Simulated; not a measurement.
`[Cl][AlH][SiH]1CO1` + `SS` → `SS[SiH]1CO1` + `[AlH2][Cl]`  (cleavage of the Si–Al bond)

Program: an electronic-structure code. Geometries: PBE0-D4/def2-TZVP. ΔE: electronic, gas phase. CCSD(T)/CBS adds triple-zeta CCSD(T) − MP2 to the extrapolated MP2 energy (def2 sets, frozen cores). This one scheme is used for every species. DFT in def2-TZVPP. B3LYP here is the variant with VWN-RPA as its local correlation; programs differ in this. HSE06 is defined as in plane-wave codes. Each species was taken in one conformer, which may not be the lowest.

**Question.** Is it downhill or uphill in electronic energy at CCSD(T)/CBS, and by how much? (Best estimate.)

**Answer.** Computed: Downhill: ΔE = -61.8 kJ/mol.

**Question.** What do these levels give: PBE-D4, revPBE-D4, r2SCAN0-D4, HSE06-D4, B3LYP, r2SCAN0, LC-ωPBE, HF/def2-SVP, CCSD(T)/def2-SVP, CCSD/def2-TZVPP, CCSD(T)/def2-TZVPP, MP2/CBS(def2)? (Best estimate.)

**Answer.** The program gave: PBE-D4 -48.2, revPBE-D4 -52.2, r2SCAN0-D4 -60.7, HSE06-D4 -52.6, B3LYP -53.1, r2SCAN0 -59.6, LC-ωPBE -56.3, HF/def2-SVP -60.3, CCSD(T)/def2-SVP -55.9, CCSD/def2-TZVPP -58.7, CCSD(T)/def2-TZVPP -59.2, MP2/CBS(def2) -73.0 kJ/mol.

Largest T1 diagnostic among the species: 0.015.

From PBE to PBE0 (25 % exact exchange), in def2-TZVPP and without D4, ΔE moves by −5.4 kJ/mol. The D4 term adds −6.9 kJ/mol with B3LYP and −3.5 kJ/mol with PBE0; it sums over pairs of atoms, weighted by their polarisabilities, and B3LYP, whose exchange is more repulsive, gets the larger term. At CCSD(T), def2-SVP lies +6.0 kJ/mol from the extrapolated value and def2-TZVPP +2.6 kJ/mol.

Wall times of runs on species here (4 to 9 atoms): revPBE-D4/def2-TZVPP single point (4 runs), 0.4 to 2.6 s each; LC-wPBE/def2-TZVPP single point (4 runs), 0.55 to 3.3 s each; r2SCAN0-D4/def2-TZVPP single point (4 runs), 1.1 to 7.5 s each; PBE0-D4/def2-TZVP vibrational analysis (4 runs), 2.9 s to 2.8 min each. They ran on 2 to 4 threads of Arm Neoverse V1 or Arm Neoverse V2 (where recorded). Some hosts were shared, so the times are rough. The program was a development build.
